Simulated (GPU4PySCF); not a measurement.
C4H14Al2O6, neutral, multiplicity 1.

```xyz
26

Al     1.3843    -0.1282    -0.0300
Al    -1.3842     0.1252     0.0301
O      0.1068     1.1979     0.0780
H      0.1629     2.0437    -0.3671
O      2.2115    -0.4469     1.4128
C      3.5757    -0.3708     1.7409
H      4.2118    -0.3120     0.8493
H      3.7730     0.5112     2.3617
H      3.8705    -1.2579     2.3121
O      2.2750     0.0045    -1.4676
C      1.8246     0.1636    -2.7895
H      2.3246     1.0197    -3.2568
H      2.0589    -0.7279    -3.3821
H      0.7395     0.3292    -2.8499
O     -0.1066    -1.2007    -0.0768
H     -0.1628    -2.0464     0.3686
O     -2.2762    -0.0069     1.4670
C     -1.8266    -0.1568     2.7902
H     -2.0713     0.7342     3.3792
H     -2.3185    -1.0163     3.2596
H     -0.7400    -0.3109     2.8531
O     -2.2096     0.4421    -1.4143
C     -3.5745     0.3757    -1.7414
H     -3.8701     1.2767    -2.2900
H     -3.7732    -0.4907    -2.3832
H     -4.2091     0.2953    -0.8504
```

Geometry optimised at ωB97X-D3(BJ)/def2-TZVP. The isomer is the one that the SMILES or the coordinates give; other isomers of the formula were not compared. The values are those of a single conformer.

Computed with B3LYP/pcSseg-1 run with GPU4PySCF. Non-relativistic, no solvent.

Computed absolute GIAO shielding of each atom: isotropic value and principal components (ppm):
| atom | σ(iso) | σ11 | σ22 | σ33 | span |
|---|---|---|---|---|---|
| Al1 | 501.3 | 452.5 | 480.6 | 570.7 | 118.2 |
| Al2 | 501.3 | 452.6 | 480.5 | 570.8 | 118.2 |
| O3 | 302.7 | 268.0 | 296.0 | 344.2 | 76.1 |
| H4 | 30.0 | 21.8 | 23.6 | 44.5 | 22.7 |
| O5 | 335.5 | 283.7 | 344.9 | 377.7 | 94.0 |
| C6 | 125.4 | 95.8 | 100.1 | 180.4 | 84.5 |
| H7 | 27.7 | 22.5 | 26.1 | 34.3 | 11.8 |
| H8 | 27.8 | 23.2 | 25.1 | 35.1 | 11.8 |
| H9 | 27.9 | 23.4 | 25.2 | 35.1 | 11.8 |
| O10 | 336.7 | 279.6 | 356.4 | 374.3 | 94.7 |
| C11 | 126.1 | 97.0 | 102.4 | 178.9 | 82.0 |
| H12 | 27.9 | 23.8 | 25.1 | 34.8 | 11.0 |
| H13 | 27.8 | 23.7 | 24.9 | 34.7 | 11.0 |
| H14 | 27.7 | 22.0 | 28.0 | 33.2 | 11.2 |
| O15 | 302.7 | 268.1 | 296.0 | 344.0 | 75.9 |
| H16 | 30.0 | 21.8 | 23.6 | 44.5 | 22.7 |
| O17 | 336.8 | 279.6 | 356.5 | 374.3 | 94.7 |
| C18 | 126.1 | 97.0 | 102.4 | 178.9 | 82.0 |
| H19 | 27.8 | 23.7 | 24.9 | 34.7 | 11.0 |
| H20 | 27.9 | 23.8 | 25.1 | 34.8 | 11.0 |
| H21 | 27.7 | 22.0 | 28.0 | 33.2 | 11.2 |
| O22 | 335.5 | 284.0 | 344.9 | 377.7 | 93.8 |
| C23 | 125.4 | 95.8 | 100.2 | 180.4 | 84.6 |
| H24 | 27.9 | 23.4 | 25.2 | 35.1 | 11.8 |
| H25 | 27.8 | 23.2 | 25.1 | 35.1 | 11.8 |
| H26 | 27.7 | 22.5 | 26.2 | 34.3 | 11.8 |
